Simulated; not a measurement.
All-electron atom: Np23+ in [Xe] 4f14 5d2. Calculated with a radial shooting solver on a logarithmic mesh with Libxc functionals: scalar-relativistic Kohn-Sham, LB94 model potential, spin-polarised, spherical densities, finite nucleus; open shells are filled with parallel spins first (spin-orbit coupling, left out, can overturn this in heavy ions); Fermi nuclear charge, rms radius 5.7436 fm.

Radial electron density D(r) = 4 pi r^2 rho(r):

r (bohr),D(r) (e/bohr),spin D(r)
0.000803,17.54,-0.0000605
0.001046,24.76,-0.0000845
0.001362,34.43,-0.000116
0.001787,47.41,-0.000157
0.002327,63.09,-0.000205
0.00303,81.38,-0.000257
0.003977,101.4,-0.000309
0.005179,119.2,-0.000347
0.006744,131.6,-0.000353
0.008781,134.9,-0.000276
0.01153,128.8,0.000118
0.01501,120.0,0.00170
0.01954,121.1,0.00759
0.02545,141.1,0.0269
0.0334,171.8,0.0834
0.04349,182.8,0.211
0.05664,162.0,0.429
0.07375,144.0,0.653
0.0968,163.7,0.620
0.126,173.9,0.209
0.1641,132.1,0.0476
0.2154,108.1,0.867
0.2805,124.8,1.34
0.3653,100.3,0.284
0.4756,52.58,0.460
0.6243,30.95,3.11
0.8129,16.49,3.51
1.059,4.073,1.36
1.378,0.3489,0.170
1.809,0.007112,0.00477

D(r) has 4 maxima, at r = 0.00837, 0.0415, 0.117, 0.287 bohr, and minima at 0.0169, 0.0737, 0.207 bohr, inside which lie 1.83, 10.84, 30.25 electrons.

The calculation behind this needed 0.55 s of wall time on one thread (processor not recorded).
